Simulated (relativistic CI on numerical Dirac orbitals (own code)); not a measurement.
**Radial parameters of Cm XIII**

Method of calculation: Dirac-Coulomb-Breit CI, KLI orbitals optimised for each configuration, model QED, unscaled Slater integrals (own radial code, finite nucleus).

Slater integrals F^k, G^k are unscaled and averaged over j, outside the closed core [Xe] 4f14 5d10; ζ comes from projecting the Hamiltonian with its Breit term on Σ l·s of the shell.

- 5f2.6s2.6p2: F^2(5f,5f) = 106150, F^4(5f,5f) = 71208, F^6(5f,5f) = 53021, ζ(5f) = 4090.5, F^2(6p,6p) = 79100, F^2(5f,6p) = 73643, G^2(5f,6p) = 40176, G^4(5f,6p) = 32020, ζ(6p) = 106520 cm⁻¹; <r>(5f) = 0.9672, <r^2>(5f) = 1.071, <r>(6p) = 1.362, <r^2>(6p) = 2.06 (bohr units).
- 5f4.6s2: F^2(5f,5f) = 104180, F^4(5f,5f) = 69778, F^6(5f,5f) = 51901, ζ(5f) = 3668 cm⁻¹; <r>(5f) = 0.9855, <r^2>(5f) = 1.113 (bohr units).
- 5f3.6s2.6p: F^2(5f,5f) = 105140, F^4(5f,5f) = 70473, F^6(5f,5f) = 52445, ζ(5f) = 3878.7, F^2(5f,6p) = 73351, G^2(5f,6p) = 40500, G^4(5f,6p) = 32182, ζ(6p) = 104600 cm⁻¹; <r>(5f) = 0.9764, <r^2>(5f) = 1.092, <r>(6p) = 1.37, <r^2>(6p) = 2.084 (bohr units).

Averages of the first 10 configurations, taken without configuration mixing, which lowers the lowest level and can move excited configurations by several eV; other configurations of the list can lie among them:

```
Configuration  Parity  States  Average energy above the lowest level (eV)
  5f2.6s2.6p2    even    1365                                        30.4
      5f4.6s2    even    1001                                        35.5
   5f3.6s2.6p    even    2184                                        32.2
   5f.6s2.6p3    even     280                                        30.3
   5f2.6s.6p3     odd    3640                                        69.8
5f2.6s2.6p.6d     odd    5460                                        77.2
    5f.6s.6p4     odd     420                                        71.4
   6s2.6p3.6d     odd     200                                        79.4
5f.6s2.6p2.6d     odd    2100                                        77.5
   6s2.6p3.7s     odd      40                                       101.8
```

Timing: the calculation behind this took 2.9 s of wall time on one thread of Arm Neoverse V1. The host was shared with other jobs.
